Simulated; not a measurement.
Species: the nobelium ion No5+. Configuration: [Rn] 5f11.

All-electron calculation, Dirac Kohn-Sham, PBE, spin-unpolarised, spherical densities, finite nucleus; open shells are shared between the two j in proportion to 2j + 1; Fermi nuclear charge, rms radius 5.9 fm (estimated from 0.836 A^(1/3) + 0.57 fm). Program: a radial shooting solver on a logarithmic mesh with Libxc functionals.

Energy parts (eV):
| part | energy |
|---|---|
| total | -1000127.24 |
| kinetic | 1306322.44 |
| electron-nucleus | -2651549.16 |
| Hartree | 360899.18 |
| exchange-correlation | -15799.70 |

Orbitals (lengths in bohr, moments of r in powers of bohr):
orbital     occ.  eigenvalue (eV)   <1/r>  small-component weight
1s1/2          2        -149537.4   149.4                1.63e-01
2s1/2          2        -29145.95   38.79                3.92e-02
2p1/2          2        -28259.78   38.91                3.96e-02
2p3/2          4        -21773.99   25.71                3.18e-02
3s1/2          2        -7639.807   13.91                1.37e-02
3p1/2          2        -7222.277   13.85                1.37e-02
3p3/2          4        -5688.121   10.34                1.14e-02
3d3/2          4        -5032.015   10.24                1.13e-02
3d5/2          6        -4742.009   9.622                1.07e-02
4s1/2          2        -2106.493   5.964                5.16e-03
4p1/2          2        -1909.906   5.863                5.07e-03
4p3/2          4        -1489.671   4.663                4.18e-03
4d3/2          4        -1180.125   4.492                3.96e-03
4d5/2          6        -1106.412   4.272                3.76e-03
4f5/2          6        -698.6011   4.039                3.42e-03
4f7/2          8        -677.8756   3.957                3.34e-03
5s1/2          2        -540.0679   2.720                1.82e-03
5p1/2          2        -457.5023   2.611                1.72e-03
5p3/2          4        -346.4145   2.150                1.38e-03
5d3/2          4        -225.3809   1.936                1.16e-03
5d5/2          6        -208.9120   1.847                1.09e-03
6s1/2          2        -127.1372   1.166                4.77e-04
6p1/2          2        -100.7727   1.058                4.01e-04
6p3/2          4         -80.6336  0.8733                2.95e-04
5f5/2    4.71429         -73.5356   1.398                6.60e-04
5f7/2    6.28571         -70.8180   1.362                6.33e-04

The highest occupied level is 5f7/2 at -70.818 eV. The electron density at the nucleus is 1.449e+07 e/bohr^3. For comparison, the ionisation energy in NIST's Atomic Spectra Database is 74 eV (theoretical). In exact Kohn-Sham theory the highest level is minus the ionisation energy, but local and semilocal functionals leave it too shallow, through self-interaction and a potential that decays too fast; potentials with the right tail come closer. Summed over all electrons, <r^2> = 40.75 bohr^2, which gives a Langevin (diamagnetic) susceptibility term of -32.3 x 10^-6 cm^3/mol.

Beside tabulated values, note that spin-unpolarised runs miss the spin-polarisation part of the exchange energy of open shells.

Timing: the run behind this took 0.21 s of wall time on one thread (processor not recorded).
